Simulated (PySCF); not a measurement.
# ¹⁹F chemical shifts

- σ from GIAO-PBE0/pcSseg-1
- coordinates at the GFN2-xTB level
- code: PySCF 2.14.0 with density-fitted response routines
- averaged over atoms made equivalent by symmetry, fast rotation or ring inversion, no relativistic terms, single conformer, no solvent

Shieldings were converted by a linear fit to measured shifts: ¹⁹F (scatter 6.0 ppm rms, 7.0 ppm with the 5 outliers that the fit left out vs CFCl3, solution or neat liquid, with a term for F on sp3 carbon). A few per cent of atoms miss by over 2 rms, more outside the fitted compound classes.

Question: Give the ¹⁹F shifts of `C[C@]1(F)CC1(F)F`, `FC1CCCCC1`, `N#C[C@]1(C(F)F)CO[SiH2]C1`.

Answer: 
| compound | environment | δ (ppm) |
| --- | --- | --- |
| [CH3:1][C@:2]1([F:3])[CH2:4][C:5]1([F:6])[F:7] | F7: fluorine of a CF2 group | -133.2 |
| [CH3:1][C@:2]1([F:3])[CH2:4][C:5]1([F:6])[F:7] | F6: fluorine of a CF2 group | -139.7 |
| [CH3:1][C@:2]1([F:3])[CH2:4][C:5]1([F:6])[F:7] | F3: fluorine on an sp3 carbon | -183.6 |
| FC1CCCCC1 | fluorine on an sp3 carbon | -191.3 |
| [N:1]#[C:2][C@:3]1([CH:4]([F:5])[F:6])[CH2:7][O:8][SiH2:9][CH2:10]1 | F5: fluorine of a CF2 group | -120.0 |
| [N:1]#[C:2][C@:3]1([CH:4]([F:5])[F:6])[CH2:7][O:8][SiH2:9][CH2:10]1 | F6: fluorine of a CF2 group | -129.2 |

Question: Order these by ¹⁹F shift, lowest first.
A. FC1CCCCC1
B. FC(F)(F)C1CC1
C. C#CCC(F)=C=O
D. CC(F)(F)S(=O)(=O)Cl

Answer: C (-289.6 ppm, vinylic fluorine), A (-191.3 ppm, fluorine on an sp3 carbon), D (-96.3 ppm, fluorine of a CF2 group), B (-70.6 ppm, fluorine of a CF3 group).

Timing: 7 timed runs behind this (PBE0/pcSseg-1 NMR shielding; inputs of 10 to 18 atoms) needed 11 to 45 s of wall time each (median 31 s), on one thread of Arm Neoverse N1 (where recorded). Some hosts were shared with other jobs, which can slow a run.
